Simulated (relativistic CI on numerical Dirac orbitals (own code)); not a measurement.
## Cubic crystal-field splitting of Md²⁺ by operator equivalents

Problem. Md²⁺ (5f13) sits in a cubic field with the Wybourne parameters B⁴₀ = -3770 and B⁶₀ = 1160 cm⁻¹. Find the levels of its ground J multiplet, neglecting the mixing with the other J.

Working.
1. One f hole has the ground level ²F7/2 with g_J = 8/7 and the Stevens factors β = −2/1155 and γ = 4/27027.
2. Stevens form: B₄ = β B⁴₀/8 = 0.8160 and B₆ = γ B⁶₀/16 = 0.01073 cm⁻¹, in H = B₄(O₄⁰ + 5O₄⁴) + B₆(O₆⁰ − 21O₆⁴).
3. For J = 7/2 the eigenvalues are E(Γ6) = 840B₄ − 25200B₆ = 415.1, E(Γ7) = −1080B₄ − 15120B₆ = -1043.5 and E(Γ8) = 120B₄ + 20160B₆ = 314.2 cm⁻¹.
4. Order and energies above the lowest: Γ7 0.0, Γ8 1357.8, Γ6 1458.6 cm⁻¹. A Γ7 ground doublet has the isotropic |g| = 3.429.

Check. Diagonalising spin-orbit coupling (free-ion gap 15728 cm⁻¹, from a Dirac-Coulomb-Breit calculation) and field together in all 14 states gives Γ7 0.0, Γ8 1436.2, Γ6 1537.4 cm⁻¹, with |g| = 3.498. The other multiplet starts at 16211 cm⁻¹; the differences from the hand values come from J mixing and grow with the ratio of the field to that gap.
